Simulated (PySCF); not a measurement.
PySCF job for Mg(OH)(NH2) (H3MgNO), SMILES [NH2][Mg][OH], ωB97X/def2-TZVPD. Geometry: TPSSh-D3(BJ)/def2-TZVP. One conformer was computed; it need not be the lowest.

```python
import numpy as np
from pyscf import gto, scf, dft, lo
from pyscf.data import radii
from pyscf.prop.polarizability import rks as pol

mol = gto.M(
    atom='''
    Mg    0.04440439   -0.01484518    0.00000000
    O     1.82433481    0.06748900   -0.00000000
    H     2.67490769   -0.36187487    0.00000000
    N    -1.84437331   -0.00209728    0.00000000
    H    -2.44591282    0.00739299   -0.81344334
    H    -2.44591282    0.00739299    0.81344333
    ''',
    basis='def2-TZVPD',
    charge=0,
    spin=0,
    symmetry=True,
    max_memory=1600,
    verbose=4,
)
mf = dft.RKS(mol, xc='wb97x').density_fit(auxbasis='def2-universal-jkfit')
mf.grids.level = 3
mf.conv_tol = 1e-10
mf.max_cycle = 100
mf.kernel()
mf.analyze()

dm = mf.make_rdm1()
dma, dmb = (dm[0], dm[1]) if dm.ndim == 3 else (dm / 2, dm / 2)
S, Zs, sl = mol.intor('int1e_ovlp'), mol.atom_charges(), mol.aoslice_by_atom()[:, 2:]
def atom_sum(d, blocks=sl):
    return np.array([d[p0:p1].sum() for p0, p1 in blocks])
pop = {'Mulliken': (atom_sum(np.diag(dma @ S)), atom_sum(np.diag(dmb @ S)))}
for name, c in (('lowdin', lo.orth_ao(mol, 'lowdin', pre_orth_ao=None)), ('meta_lowdin', lo.orth_ao(mol, 'meta_lowdin'))):
    c = S @ c
    pop[name] = (atom_sum(np.diag(c.T @ dma @ c)), atom_sum(np.diag(c.T @ dmb @ c)))
orbo = mf.mo_coeff[:, mf.mo_occ > 0]
c = S @ lo.vec_lowdin(lo.iao.iao(mol, orbo), S)
ref = lo.iao.reference_mol(mol).aoslice_by_atom()[:, 2:]
pop['IAO'] = (atom_sum(np.diag(c.T @ dma @ c), ref), atom_sum(np.diag(c.T @ dmb @ c), ref))
for name, (a, b) in pop.items():
    print(name, 'charges', (Zs - a - b).round(4), 'spin', (a - b).round(4))
PS, RS = (dma + dmb) @ S, (dma - dmb) @ S
mayer = np.array([[(PS[a:b, c:d] * PS[c:d, a:b].T + RS[a:b, c:d] * RS[c:d, a:b].T).sum() for c, d in sl] for a, b in sl])
c = S @ lo.orth_ao(mol, 'lowdin', pre_orth_ao=None)
wa, wb = c.T @ dma @ c, c.T @ dmb @ c
wiberg = np.array([[2 * (wa[a:b, e:f]**2 + wb[a:b, e:f]**2).sum() for e, f in sl] for a, b in sl])
for i in range(mol.natm):
    for j in range(i):
        if max(mayer[i, j], wiberg[i, j]) > 0.1:
            print(f'bond order {mol.atom_symbol(j)}{j + 1}-{mol.atom_symbol(i)}{i + 1}: Mayer {mayer[i, j]:.3f}, Wiberg (Lowdin) {wiberg[i, j]:.3f}')
# multipoles about the centre of nuclear charge
Zn = np.array([gto.charge(mol.atom_pure_symbol(i)) for i in range(mol.natm)])
O = Zn @ mol.atom_coords() / Zn.sum()
R = mol.atom_coords() - O
with mol.with_common_orig(O):
    r, rr = mol.intor('int1e_r'), mol.intor('int1e_rr').reshape(3, 3, mol.nao, mol.nao)
dip = (Zs @ R - np.einsum('xij,ij->x', r, dma + dmb)) * 2.541746473
q2 = np.einsum('a,ax,ay->xy', Zs, R, R) - np.einsum('xyij,ij->xy', rr, dma + dmb)
quad = (1.5 * q2 - 0.5 * np.trace(q2) * np.eye(3)) * 1.3450342
print('dipole / D', dip.round(4), 'traceless quadrupole (Buckingham) / D A', quad.round(4))
# charges fitted to the electrostatic potential on shells of 1.4 to 2.0 van der Waals radii
rv = radii.VDW[Zn]
leb = dft.LebedevGrid.MakeAngularGrid(50)[:, :3]
pts = np.vstack([p for s in (1.4, 1.6, 1.8, 2.0) for i in range(mol.natm) for p in [mol.atom_coord(i) + s * rv[i] * leb]
                 for p in [p[(np.linalg.norm(p[:, None] - mol.atom_coords(), axis=2) >= s * rv - 1e-6).all(1)]]])
A = 1 / np.linalg.norm(pts[:, None] - mol.atom_coords(), axis=2)
V = A @ Zs - np.hstack([np.einsum('gij,ij->g', mol.intor('int1e_grids', grids=p), dma + dmb) for p in np.array_split(pts, 40)])
n = mol.natm
esp = np.linalg.solve(np.block([[A.T @ A, np.ones((n, 1))], [np.ones((1, n)), np.zeros((1, 1))]]), np.r_[A.T @ V, mol.charge])[:n]
print('ESP charges', esp.round(4))
p = pol.Polarizability(mf)
p.max_cycle_cphf = 60
try:
    alpha = p.polarizability()
except RuntimeError as err:
    print('polarisability failed:', err)
```

Program output:

```
PySCF version 2.14.0

[INPUT] verbose = 4
[INPUT] num. atoms = 6
[INPUT] num. electrons = 30
[INPUT] charge = 0
[INPUT] spin (= nelec alpha-beta = 2S) = 0
[INPUT] symmetry True subgroup None
[INPUT] Mole.unit = angstrom
[INPUT] Symbol           X                Y                Z      unit          X                Y                Z       unit  Magmom
[INPUT]  1 Mg     0.044404390000  -0.014845180000   0.000000000000 AA    0.083912135828  -0.028053324470   0.000000000000 Bohr   0.0
[INPUT]  2 O      1.824334810000   0.067489000000   0.000000000000 AA    3.447493150410   0.127535726421   0.000000000000 Bohr   0.0
[INPUT]  3 H      2.674907690000  -0.361874870000   0.000000000000 AA    5.054842942593  -0.683844395663   0.000000000000 Bohr   0.0
[INPUT]  4 N     -1.844373310000  -0.002097280000   0.000000000000 AA   -3.485360427358  -0.003963284807   0.000000000000 Bohr   0.0
[INPUT]  5 H     -2.445912820000   0.007392990000  -0.813443340000 AA   -4.622105354363   0.013970726342  -1.537185130451 Bohr   0.0
[INPUT]  6 H     -2.445912820000   0.007392990000   0.813443330000 AA   -4.622105354363   0.013970726342   1.537185111554 Bohr   0.0

nuclear repulsion = 82.4202225750338
point group symmetry = Cs
symmetry origin: [ 2.51963475e-09 -6.29908715e-10 -6.29908703e-10]
symmetry axis x: [1.00000000e+00 6.07377804e-10 3.58333704e-10]
symmetry axis y: [ 6.07377804e-10 -1.00000000e+00 -6.41083349e-11]
symmetry axis z: [-3.58333704e-10 -6.41081072e-11  1.00000000e+00]
num. orbitals of irrep A' = 92
num. orbitals of irrep A" = 47
number of shells = 55
number of NR pGTOs = 196
number of NR cGTOs = 139
basis = def2-TZVPD
ecp = {}


[settings echo left out]
init E= -331.798058280775
HOMO (A') = -0.312248794070712  LUMO (A') = -0.119699433043557  gap/eV = 5.23953
cycle= 1 E= -331.765789194575  delta_E= 0.0323  |g|= 0.933  |ddm|= 1.87
HOMO (A") = -0.179434041302671  LUMO (A') = 0.0438930293258356  gap/eV = 6.07704
[...]
MO #45 (A' #32), energy= 0.419284816369436 occ= 0
MO #46 (A" #14), energy= 0.444136466268083 occ= 0
MO #47 (A' #33), energy= 0.473217726791937 occ= 0
MO #48 (A" #15), energy= 0.510819067951026 occ= 0
MO #49 (A' #34), energy= 0.512067792696263 occ= 0
MO #50 (A' #35), energy= 0.527293876656698 occ= 0
MO #51 (A" #16), energy= 0.534323974047793 occ= 0
MO #52 (A" #17), energy= 0.543892639428616 occ= 0
MO #53 (A' #36), energy= 0.573558916469278 occ= 0
MO #54 (A' #37), energy= 0.599355667340584 occ= 0
MO #55 (A' #38), energy= 0.649384772336316 occ= 0
MO #56 (A' #39), energy= 0.671166803330171 occ= 0
MO #57 (A' #40), energy= 0.690668545321942 occ= 0
MO #58 (A" #18), energy= 0.695904536642943 occ= 0
MO #59 (A' #41), energy= 0.743696778970481 occ= 0
MO #60 (A" #19), energy= 0.772157308462692 occ= 0
MO #61 (A' #42), energy= 0.774316528231516 occ= 0
MO #62 (A' #43), energy= 0.817834111779419 occ= 0
MO #63 (A" #20), energy= 0.842391736528015 occ= 0
MO #64 (A' #44), energy= 0.880655152228391 occ= 0
MO #65 (A" #21), energy= 0.902597699016339 occ= 0
MO #66 (A' #45), energy= 0.902975091474257 occ= 0
MO #67 (A' #46), energy= 0.977202965669285 occ= 0
MO #68 (A" #22), energy= 1.00838290123233 occ= 0
MO #69 (A' #47), energy= 1.02419570299771 occ= 0
MO #70 (A" #23), energy= 1.06030452014154 occ= 0
MO #71 (A' #48), energy= 1.06107003959196 occ= 0
MO #72 (A' #49), energy= 1.10101788965844 occ= 0
MO #73 (A' #50), energy= 1.22306320045815 occ= 0
MO #74 (A' #51), energy= 1.29539620509708 occ= 0
MO #75 (A" #24), energy= 1.42263942430455 occ= 0
MO #76 (A' #52), energy= 1.4770912153221 occ= 0
MO #77 (A" #25), energy= 1.5121076998334 occ= 0
MO #78 (A' #53), energy= 1.52365895355007 occ= 0
MO #79 (A' #54), energy= 1.74173994002281 occ= 0
MO #80 (A" #26), energy= 1.74846256923256 occ= 0
MO #81 (A' #55), energy= 1.83019155845241 occ= 0
MO #82 (A" #27), energy= 1.88930620799447 occ= 0
MO #83 (A' #56), energy= 1.90237209404997 occ= 0
MO #84 (A" #28), energy= 1.96262131461833 occ= 0
MO #85 (A' #57), energy= 1.96454092098408 occ= 0
MO #86 (A' #58), energy= 2.02005620196032 occ= 0
MO #87 (A" #29), energy= 2.08311276926395 occ= 0
MO #88 (A' #59), energy= 2.10161464540587 occ= 0
MO #89 (A" #30), energy= 2.1027301788047 occ= 0
MO #90 (A' #60), energy= 2.12524073807527 occ= 0
MO #91 (A' #61), energy= 2.30562127609076 occ= 0
MO #92 (A" #31), energy= 2.31357240462123 occ= 0
MO #93 (A" #32), energy= 2.39308613690809 occ= 0
MO #94 (A' #62), energy= 2.46688164924569 occ= 0
MO #95 (A' #63), energy= 2.52621593368874 occ= 0
MO #96 (A' #64), energy= 2.63907946143257 occ= 0
MO #97 (A' #65), energy= 2.79712803592668 occ= 0
MO #98 (A' #66), energy= 2.82315559741064 occ= 0
MO #99 (A" #33), energy= 2.85135448810937 occ= 0
MO #100 (A' #67), energy= 2.97300787579351 occ= 0
MO #101 (A' #68), energy= 3.0103888951069 occ= 0
MO #102 (A" #34), energy= 3.01600859671524 occ= 0
MO #103 (A' #69), energy= 3.18760241807172 occ= 0
MO #104 (A' #70), energy= 3.27374694334954 occ= 0
MO #105 (A" #35), energy= 3.46919506526542 occ= 0
MO #106 (A' #71), energy= 3.47800820686401 occ= 0
MO #107 (A' #72), energy= 4.02641823603584 occ= 0
MO #108 (A' #73), energy= 4.12026142641847 occ= 0
MO #109 (A' #74), energy= 4.30815468636808 occ= 0
MO #110 (A' #75), energy= 4.39539803047043 occ= 0
MO #111 (A" #36), energy= 4.45149507653682 occ= 0
MO #112 (A" #37), energy= 4.49871127968925 occ= 0
MO #113 (A' #76), energy= 4.90672976959718 occ= 0
MO #114 (A" #38), energy= 4.91609398064756 occ= 0
MO #115 (A' #77), energy= 4.97279601287447 occ= 0
MO #116 (A" #39), energy= 5.06196561594141 occ= 0
MO #117 (A' #78), energy= 5.15855714075136 occ= 0
MO #118 (A' #79), energy= 5.2465844019962 occ= 0
MO #119 (A" #40), energy= 5.28790981430523 occ= 0
MO #120 (A' #80), energy= 5.29651790342931 occ= 0
MO #121 (A" #41), energy= 5.30314317525094 occ= 0
MO #122 (A' #81), energy= 5.3192356966835 occ= 0
MO #123 (A" #42), energy= 5.53316705264273 occ= 0
MO #124 (A" #43), energy= 5.58963396519273 occ= 0
MO #125 (A' #82), energy= 5.6452474379752 occ= 0
MO #126 (A' #83), energy= 5.87242514265294 occ= 0
MO #127 (A' #84), energy= 6.43120017869774 occ= 0
MO #128 (A" #44), energy= 6.54119047946507 occ= 0
MO #129 (A' #85), energy= 6.54795034402009 occ= 0
MO #130 (A" #45), energy= 6.56469536978524 occ= 0
MO #131 (A' #86), energy= 6.56884694858035 occ= 0
MO #132 (A" #46), energy= 6.62066674621894 occ= 0
MO #133 (A' #87), energy= 6.68419817639236 occ= 0
MO #134 (A" #47), energy= 6.72839112674491 occ= 0
MO #135 (A' #88), energy= 6.77700929730681 occ= 0
MO #136 (A' #89), energy= 7.03814694126513 occ= 0
MO #137 (A' #90), energy= 7.25285640905485 occ= 0
MO #138 (A' #91), energy= 31.999195957245 occ= 0
MO #139 (A' #92), energy= 43.7502843902914 occ= 0
 ** Mulliken pop on meta-lowdin orthogonal AOs  **
 ** Mulliken pop  **
pop of  0 Mg 1s           1.99999
pop of  0 Mg 2s           1.99970
pop of  0 Mg 3s           0.33661
pop of  0 Mg 4s           0.00235
pop of  0 Mg 5s           0.00015
pop of  0 Mg 2px          1.99992
pop of  0 Mg 2py          1.99987
pop of  0 Mg 2pz          1.99985
pop of  0 Mg 3px          0.01191
pop of  0 Mg 3py          0.03593
pop of  0 Mg 3pz          0.01103
pop of  0 Mg 4px          0.00393
pop of  0 Mg 4py          0.00040
pop of  0 Mg 4pz          0.00047
pop of  0 Mg 5px          0.00157
pop of  0 Mg 5py          0.00047
pop of  0 Mg 5pz          0.00060
pop of  0 Mg 6px          0.00103
pop of  0 Mg 6py          0.00007
pop of  0 Mg 6pz          0.00006
pop of  0 Mg 3dxy         0.00115
pop of  0 Mg 3dyz         0.00000
pop of  0 Mg 3dz^2        0.00025
pop of  0 Mg 3dxz         0.00069
pop of  0 Mg 3dx2-y2      0.00076
pop of  0 Mg 4dxy         0.02056
pop of  0 Mg 4dyz         0.00000
pop of  0 Mg 4dz^2        0.00111
pop of  0 Mg 4dxz         0.00686
pop of  0 Mg 4dx2-y2      0.00333
pop of  0 Mg 5dxy         0.00051
pop of  0 Mg 5dyz         0.00000
pop of  0 Mg 5dz^2        0.00013
pop of  0 Mg 5dxz         0.00023
pop of  0 Mg 5dx2-y2      0.00051
pop of  1 O 1s            1.99996
pop of  1 O 2s            1.70721
pop of  1 O 3s            0.00673
pop of  1 O 4s            0.00097
pop of  1 O 5s            0.00058
pop of  1 O 6s            0.00029
pop of  1 O 2px           1.57376
pop of  1 O 2py           1.86826
pop of  1 O 2pz           1.94855
pop of  1 O 3px           0.00344
pop of  1 O 3py           0.01709
pop of  1 O 3pz           0.01943
pop of  1 O 4px           0.00274
pop of  1 O 4py           0.00107
pop of  1 O 4pz           0.00001
pop of  1 O 5px           0.00133
pop of  1 O 5py           0.00142
pop of  1 O 5pz           0.00093
pop of  1 O 3dxy          0.00257
pop of  1 O 3dyz          0.00056
pop of  1 O 3dz^2         0.00105
pop of  1 O 3dxz          0.00021
pop of  1 O 3dx2-y2       0.00138
pop of  1 O 4dxy          0.00142
pop of  1 O 4dyz          0.00016
pop of  1 O 4dz^2         0.00012
pop of  1 O 4dxz          0.00079
pop of  1 O 4dx2-y2       0.00038
pop of  1 O 5dxy          0.00216
pop of  1 O 5dyz          0.00004
pop of  1 O 5dz^2         0.00020
pop of  1 O 5dxz          0.00078
pop of  1 O 5dx2-y2       0.00053
pop of  1 O 4f-3          0.00050
pop of  1 O 4f-2          0.00004
pop of  1 O 4f-1          0.00007
pop of  1 O 4f+0          0.00011
pop of  1 O 4f+1          0.00028
pop of  1 O 4f+2          0.00010
pop of  1 O 4f+3          0.00021
pop of  2 H 1s            0.63864
pop of  2 H 2s            0.00912
pop of  2 H 3s            0.00606
pop of  2 H 2px           0.00163
pop of  2 H 2py           0.00473
pop of  2 H 2pz           0.00547
pop of  2 H 3px           0.00111
pop of  2 H 3py           0.00168
pop of  2 H 3pz           0.00215
pop of  3 N 1s            1.99993
pop of  3 N 2s            1.43790
pop of  3 N 3s            0.00522
pop of  3 N 4s            0.00093
pop of  3 N 5s            0.00112
pop of  3 N 6s            0.00045
pop of  3 N 2px           1.50574
pop of  3 N 2py           1.86449
pop of  3 N 2pz           1.22559
pop of  3 N 3px           0.00837
pop of  3 N 3py           0.04180
pop of  3 N 3pz           0.00040
pop of  3 N 4px           0.00042
pop of  3 N 4py           0.00362
pop of  3 N 4pz           0.00009
pop of  3 N 3dxy          0.00019
pop of  3 N 3dyz          0.00000
pop of  3 N 3dz^2         0.00072
pop of  3 N 3dxz          0.00075
pop of  3 N 3dx2-y2       0.00153
pop of  3 N 4dxy          0.00123
pop of  3 N 4dyz          0.00000
pop of  3 N 4dz^2         0.00002
pop of  3 N 4dxz          0.00116
pop of  3 N 4dx2-y2       0.00010
pop of  3 N 5dxy          0.00194
pop of  3 N 5dyz          0.00000
pop of  3 N 5dz^2         0.00034
pop of  3 N 5dxz          0.00169
pop of  3 N 5dx2-y2       0.00061
pop of  3 N 4f-3          0.00032
pop of  3 N 4f-2          0.00000
pop of  3 N 4f-1          0.00014
pop of  3 N 4f+0          0.00006
pop of  3 N 4f+1          0.00068
pop of  3 N 4f+2          0.00020
pop of  3 N 4f+3          0.00027
pop of  4 H 1s            0.77652
pop of  4 H 2s            0.00420
pop of  4 H 3s            0.00300
pop of  4 H 2px           0.00157
pop of  4 H 2py           0.00984
pop of  4 H 2pz           0.00043
pop of  4 H 3px           0.00092
pop of  4 H 3py           0.00921
pop of  4 H 3pz           0.00029
pop of  5 H 1s            0.77652
pop of  5 H 2s            0.00420
pop of  5 H 3s            0.00300
pop of  5 H 2px           0.00157
pop of  5 H 2py           0.00984
pop of  5 H 2pz           0.00043
pop of  5 H 3px           0.00092
pop of  5 H 3py           0.00921
pop of  5 H 3pz           0.00029
 [note: PySCF takes these on meta-Lowdin orbitals]
 ** Mulliken atomic charges  **
charge of    0Mg =      1.55798
charge of    1O =     -1.16737
charge of    2H =      0.32942
charge of    3N =     -1.10804
charge of    4H =      0.19401
charge of    5H =      0.19401
Dipole moment(X, Y, Z, Debye): -0.28051, -0.78175, -0.00000
Mulliken charges [ 0.7858 -0.704   0.2012 -0.501   0.109   0.109 ] spin [0. 0. 0. 0. 0. 0.]
lowdin charges [ 0.8834 -0.4435 -0.0439 -0.2599 -0.0681 -0.0681] spin [0. 0. 0. 0. 0. 0.]
meta_lowdin charges [ 1.558  -1.1674  0.3294 -1.108   0.194   0.194 ] spin [0. 0. 0. 0. 0. 0.]
IAO charges [ 1.6681 -1.2317  0.3606 -1.2845  0.2438  0.2438] spin [0. 0. 0. 0. 0. 0.]
bond order Mg1-O2: Mayer 0.796, Wiberg (Lowdin) 1.169
bond order Mg1-H3: Mayer 0.022, Wiberg (Lowdin) 0.106
bond order O2-H3: Mayer 1.042, Wiberg (Lowdin) 1.460
bond order Mg1-N4: Mayer 0.998, Wiberg (Lowdin) 1.006
bond order Mg1-H5: Mayer 0.020, Wiberg (Lowdin) 0.123
bond order N4-H5: Mayer 1.101, Wiberg (Lowdin) 1.285
bond order Mg1-H6: Mayer 0.020, Wiberg (Lowdin) 0.123
bond order N4-H6: Mayer 1.101, Wiberg (Lowdin) 1.285
bond order H5-H6: Mayer 0.004, Wiberg (Lowdin) 0.166
dipole / D [-0.2805 -0.7818 -0.    ] traceless quadrupole (Buckingham) / D A [[-4.4139 -3.6534  0.    ]
 [-3.6534 -0.6242 -0.    ]
 [ 0.     -0.      5.0382]]
ESP charges [ 1.4038 -1.1123  0.4247 -1.6612  0.4725  0.4725]
Isotropic polarizability 37.1282948765
Polarizability anisotropy 6.42726479794
```

The calculation finished and met its thresholds.

Cost: roughly 23 core-seconds.
